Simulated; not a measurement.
Results of a calculation; reference values are marked as such.
Fe+, 25 electrons, occupied as [Ar] 3d5 4s1 5s1 (not the ground configuration). Code: a radial shooting solver on a logarithmic mesh with Libxc functionals. Model: scalar-relativistic Kohn-Sham, TASK exchange with Perdew-Wang LDA correlation, spin-polarised, spherical densities, finite nucleus; open shells are filled with parallel spins first; meta-GGA in the generalised Kohn-Sham scheme; Fermi nuclear charge, rms radius 3.7377 fm.

Normalised radial functions P(r) = r R(r), r in bohr:

```
   r/bohr * 3p down, o 4s up, + 5s up (the largest magnitude, 1.09, reaches the edge; | marks zero, & curves that meet)
 0.007175                             *+o
  0.01105                             |&o
  0.01716                             |& o
  0.02643                             |+*o
  0.04104                             |+ o *
  0.06372                             +o       *
  0.09815                           o+|            *
   0.1524                       o   + |              *
   0.2348                        o  + |       *
   0.3645                    *        |+ o
   0.5615   *                         |  +      o
   0.8718  *                          |+  o
    1.354               *  o      +   |
    2.085          o             + *  |
    3.237                  o          * +
    4.987                          o  *           +
    7.743                             &        +
    11.93                             &+
    18.52                             &
```

3p down: eigenvalue -77.595 eV, 1 radial node at r = 0.297 bohr, <r> = 0.852 bohr, 90 % of the charge inside 1.31 bohr. 4s up: eigenvalue -18.775 eV, 3 radial nodes at r = 0.0760, 0.318, 0.981 bohr, <r> = 2.31 bohr, 90 % of the charge inside 3.36 bohr. 5s up: eigenvalue -6.018 eV, 4 radial nodes at r = 0.0759, 0.317, 0.957, 2.93 bohr, <r> = 6.09 bohr, 90 % of the charge inside 8.40 bohr.

The run behind this needed 0.29 s on one thread (processor not recorded).
